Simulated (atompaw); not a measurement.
## Pseudopotential generation for sulfur (S): PAW (atompaw), PBE, scalar-relativistic.

atompaw 4.2.0.5 input, output lines left out:

```
S 16
GGA-PBE scalarrelativistic loggrid 1500 logderivrange -4 5 226
3 3 0 0 0 0
3 1 3.5
0 0 0
c
c
v
c
v
2
1.95 1.85 1.55 1.05
y
-0.6
n
y
-0.35
n
y
0.3
y
2.5
n
custom polynom vanderbiltortho besselshape
bessel
1.40
1.95
1.95
1.90
1.95
1.95
```

All-electron outer shells of the reference configuration (PBE, scalar-relativistic, ld1.x):

| shell | level (eV) | outermost node (bohr) | outermost maximum (bohr) |
| --- | --- | --- | --- |
| 3s | -22.24 | 0.60 | 1.40 |
| 3p | -11.70 | 0.58 | 1.57 |

Question: Is a potential produced?

Answer: No. atompaw 4.2.0.5 stopped with "atompaw: The overlap operator has at least one negative eigenvalue!": the overlap operator built from these waves and projectors is not positive definite.

Run time: the atompaw run behind this lasted 0.37 s of wall time on one thread (processor not recorded).
